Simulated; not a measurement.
# Energy profile

The step: CH₆F₂Si₂ ([CH3][Si]([F])([F])[SiH3]) + H₂O → CH₄F₂OSi ([CH3][Si]([OH])([F])[F]) + SiH₄; bonds formed: Si1–O7, Si2–H6; bonds broken: Si1–Si2, H6–O7 (atoms numbered as in the saddle structure below).

Si1  (-0.969, 0.077, -0.431)
Si2  (1.226, -1.228, 0.725)
F3  (-1.332, -1.299, -1.131)
F4  (-2.321, 0.917, -0.735)
C5  (0.288, 1.195, -1.199)
H6  (-0.457, -0.303, 1.572)
O7  (-1.418, 0.059, 1.315)
H8  (2.380, -0.334, 1.070)
H9  (1.287, -2.367, 1.697)
H10  (1.575, -1.820, -0.603)
H11  (-0.154, 1.702, -2.061)
H12  (1.183, 0.655, -1.508)
H13  (0.590, 1.955, -0.473)
H14  (-1.877, 0.791, 1.760)
(Å)

Electronic energies by CCSD(T) at an estimated basis limit (MP2 extrapolated from triple and quadruple zeta, plus CCSD(T) − MP2 in triple zeta), on PBE0-D4/def2-TZVP structures; CH$_{8}$F$_{2}$OSi$_{2}$, closed shell; no counterpoise correction. Program: an electronic-structure code. Basis: def2-TZVPP and def2-QZVPP. Cores are frozen in the correlated methods. Extrapolation: Hartree–Fock as exp(−7.88 √X), correlation as X^−2.97.

Task: Give the profile in eV, counted from the separated reactants. (An estimate is asked for; the value comes from the calculation.)

Result: By the calculation:
```csv
point,eV
"separated: CH$_{6}$F$_{2}$Si$_{2}$ (linked as [CH3][Si]([F])([F])[SiH3]; Si1, Si2, F3, F4, C5, H8, H9, H10, H11, H12, H13; singlet) + H$_{2}$O (H6, O7, H14; singlet)",0.000
start structure,-0.165
saddle,1.581
end structure,-1.462
"separated: CH$_{4}$F$_{2}$OSi (linked as [CH3][Si]([OH])([F])[F]; Si1, F3, F4, C5, O7, H11, H12, H13, H14; singlet) + SiH$_{4}$ (Si2, H6, H8, H9, H10; singlet)",-1.396
```

The T1 diagnostic stays at or below 0.013.

For scale, one of the runs: CCSD(T)/def2-TZVPP, 320 basis functions, launched by `dft run in.yaml --threads 4 --pin off --events-out ev --progress --plain --max-ram 41984MiB --backend cuda --devices 0, --max-vram 37GiB`. The run took 4.5 s on 4 CPU threads of an AMD EPYC 7R13 and a share of one NVIDIA H100 (shared host), with 0.86 GiB of host memory at its peak.
